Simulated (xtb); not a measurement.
xtb input:

```bash
xtb mol.xyz --gfn 2 --sp --chrg -1 --uhf 0
```
mol.xyz:
```
4

B      0.06491544    -0.21498043     0.25707852
F      1.22275782    -0.93661742     0.43030786
F     -0.78669751    -0.50748319     1.29658072
S     -0.26557000     0.87948797    -1.05171187
```

Question: Predict the final energy.

Answer: -14.30654 Eh (GFN2-xTB).
